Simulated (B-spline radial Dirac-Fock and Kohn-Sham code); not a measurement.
**Electron momentum distribution of U⁴⁵⁺: Compton profiles**

System: the U⁴⁵⁺ ion, configuration [Kr] 4d10 4f1.

These are calculated numbers from a radial atomic solver; the model is the impulse approximation on Dirac-Fock densities. pz is in atomic units of momentum; subshell profiles are per electron, for a selection of subshells; open shells are spread over both j values by their weights.

| pz | J total | J 3p1/2 | J 4p1/2 | J 4p3/2 | J 4f7/2 |
| --- | --- | --- | --- | --- | --- |
| 0 | 1.922 | 0.0337 | 0.0660 | 0.0710 | 0.0396 |
| 0.6 | 1.917 | 0.0337 | 0.0660 | 0.0710 | 0.0396 |
| 0.8 | 1.913 | 0.0337 | 0.0660 | 0.0710 | 0.0396 |
| 1 | 1.907 | 0.0337 | 0.0660 | 0.0710 | 0.0396 |
| 1.2 | 1.900 | 0.0337 | 0.0659 | 0.0709 | 0.0396 |
| 1.4 | 1.893 | 0.0337 | 0.0658 | 0.0707 | 0.0396 |
| 1.6 | 1.883 | 0.0337 | 0.0656 | 0.0705 | 0.0396 |
| 1.8 | 1.873 | 0.0336 | 0.0654 | 0.0702 | 0.0396 |
| 2 | 1.861 | 0.0336 | 0.0651 | 0.0697 | 0.0396 |
| 2.5 | 1.825 | 0.0336 | 0.0639 | 0.0680 | 0.0396 |
| 3 | 1.781 | 0.0335 | 0.0620 | 0.0654 | 0.0396 |
| 4 | 1.668 | 0.0332 | 0.0557 | 0.0570 | 0.0395 |
| 5 | 1.525 | 0.0326 | 0.0465 | 0.0453 | 0.0392 |
| 7 | 1.198 | 0.0303 | 0.0257 | 0.0221 | 0.0366 |
| 10 | 0.7870 | 0.0241 | 0.00807 | 0.00741 | 0.0269 |
| 15 | 0.4524 | 0.0118 | 0.00550 | 0.00584 | 0.0100 |
| 20 | 0.2879 | 0.00426 | 0.00307 | 0.00229 | 0.00288 |
| 30 | 0.1238 | 0.00127 | 0.000414 | 0.000468 | 0.000232 |
| 40 | 0.05987 | 0.00118 | 0.000330 | 0.000407 | 2.45e-05 |
| 60 | 0.01963 | 0.000516 | 0.000164 | 0.000122 | < 1e-6 |
| 100 | 0.004631 | 6.98e-05 | 2.22e-05 | 8.84e-06 | < 1e-6 |

J(0) = 1.922. The 4d5/2 subshell gives the largest part, 17 %.

Mean momentum ⟨p⟩ by subshell (a.u.): 1s1/2 111, 2s1/2 39.5, 2p1/2 51.3, 2p3/2 41.3, 3s1/2 19.8, 3p1/2 23.5, 3p3/2 20.6, 3d3/2 24.7, 3d5/2 23.8, 4s1/2 11.5, 4p1/2 12.9, 4p3/2 11.9, 4d3/2 13.4, 4d5/2 13.0, 4f5/2 14.6, 4f7/2 14.4.
